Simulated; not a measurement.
The same group exchange along the group F, Cl, I.

Calculated with an electronic-structure code (gas phase, PBE0-D4/def2-TZVP geometries, no zero-point term in ΔE). CBS: MP2 limit from def2 TZ/QZ plus the TZ coupled-cluster correction, frozen cores. This one scheme is used for every species. Elements past krypton have def2 core potentials. For I outer-core shells are correlated without core-valence functions, which leaves a few kJ/mol of doubt a bond. Close contacts that the SMILES don't draw, and that count in the energies: I···B 2.66 Å in `BB(C)I`.

(1) Order these by ΔE at CCSD(T)/CBS, lowest first. (Best estimate.)
A. `BB(C)Cl` + `C=C1C[SiH2]1` → `B[SiH]1CC1=C` + `CBCl`
B. `BB(C)F` + `C=C1C[SiH2]1` → `B[SiH]1CC1=C` + `CBF`
C. `BB(C)I` + `C=C1C[SiH2]1` → `B[SiH]1CC1=C` + `CBI`

Largest T1 diagnostic: 0.016, for `B[SiH]1CC1=C`.

## Answers

(1) B (-24.0 kJ/mol), A (-10.6 kJ/mol), C (+7.2 kJ/mol).

Wall times of runs on species here: PBE0-D4/def2-TZVP vibrational analysis (7 runs), 48 s to 2.2 min each. They ran on 2 threads of various AMD EPYC, Arm Neoverse and Intel Xeon processors (where recorded). Some shared hosts; development build.
